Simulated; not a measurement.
Reactions of C2H9AlBN (`CB[NH][AlH][CH3]`).

Calculated with an electronic-structure code (gas phase, PBE0-D4/def2-TZVP geometries, no zero-point term in ΔE). CBS: MP2 limit from def2 TZ/QZ plus the TZ coupled-cluster correction, frozen cores. This one scheme is used for every species. Functionals use def2-TZVPP. Each species was taken in one conformer, which may not be the lowest. Close contacts that the SMILES don't draw, and that count in the energies: H···Al 1.95 Å in `CB[NH][AlH2]`.

| reaction | ωB97X-V (kJ/mol) | PBE0-D4 (kJ/mol) |
| --- | --- | --- |
| `CB[NH][AlH][CH3]` + `NBO` → `[CH3][AlH][O]BN` + `CBN` | -65 | -62 |
| `CB[NH][AlH][CH3]` + `BO` → `B[O][AlH][CH3]` + `CBN` | -64 | -61 |
| `CB[NH][AlH][CH3]` → `B[NH][Al]([CH3])[CH3]` | -2 | -1 |
| `CB[NH][AlH][CH3]` + `[OH][Al]([F])[CH2][SiH3]` → `C[BH][Al]([OH])[F]` + `[CH3][AlH][NH]C[SiH3]` | 258 | 258 |
| `CB[NH][AlH][CH3]` + H₂ → `CB[NH][AlH2]` + CH₄ | -23 | -26 |
| `CB[NH][AlH][CH3]` + `CCCF` → `C[CH2][AlH][CH3]` + `CBNCF` | 105 | 100 |

Give the CCSD(T)/CBS values in the same order. (Best estimate.)

The calculation gave: -64, -62, -4, 265, -21, 110 kJ/mol.

Largest T1 diagnostic: 0.014, for `BO`.

Wall times of runs on species here (2 to 15 atoms): PBE0-D4/def2-TZVPP single point (16 runs), 0.05 to 3.6 s each; PBE0-D4/def2-TZVP vibrational analysis (12 runs), 0.15 s to 2.8 min each. They ran on 2 to 4 threads of various Arm Neoverse and Intel Xeon processors (where recorded). Some hosts were shared, and the program was a development build.
